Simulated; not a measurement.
Results of a calculation; reference values are marked as such.
Species: Ra XX. Configuration: [Xe] 4f14 5d1 (the NIST ground configuration). Code: a radial shooting solver on a logarithmic mesh with Libxc functionals. Model: non-relativistic Kohn-Sham, LB94 model potential, spin-polarised, spherical densities, point nucleus; open shells are filled with parallel spins first (spin-orbit coupling, left out, can overturn this in heavy ions); relativity is left out, which matters for an element this heavy.

Unscreened Slater integrals over Kohn-Sham orbitals (cm^-1). They are taken over the spin-up orbitals.

| integral | value |
|---|---|
| F0(5d,5d) | 230570 |
| F2(5d,5d) | 123400 |
| F4(5d,5d) | 85218 |
| F0(5d,5p) | 238220 |
| F2(5d,5p) | 127570 |
| G1(5d,5p) | 161790 |
| G3(5d,5p) | 103300 |
| F0(5d,5s) | 241600 |
| G2(5d,5s) | 125730 |
| F0(5d,4f) | 288660 |
| F2(5d,4f) | 83737 |
| F4(5d,4f) | 41900 |
| G1(5d,4f) | 24371 |
| G3(5d,4f) | 25861 |
| G5(5d,4f) | 21732 |
| F0(5p,5p) | 247000 |
| F2(5p,5p) | 133980 |
| F0(5p,5s) | 250890 |
| G1(5p,5s) | 174570 |
| F0(5p,4f) | 304640 |
| F2(5p,4f) | 94318 |
| G2(5p,4f) | 27969 |
| G4(5p,4f) | 26224 |
| F0(5s,5s) | 255050 |
| F0(5s,4f) | 312420 |
| G3(5s,4f) | 29039 |
| F0(4f,4f) | 532850 |
| F2(4f,4f) | 274890 |
| F4(4f,4f) | 177490 |
| F6(4f,4f) | 129230 |

Derived for the open shells (J is the average intra-shell exchange parameter used in DFT+U). 5d: Racah B = F2/49 - 5 F4/441 = 1552 cm^-1, C = 35 F4/441 = 6763 cm^-1, C/B = 4.36, F4/F2 = 0.691, J = (F2 + F4)/14 = 14900 cm^-1.

The calculation behind this needed 0.38 s of wall time on one thread (processor not recorded).
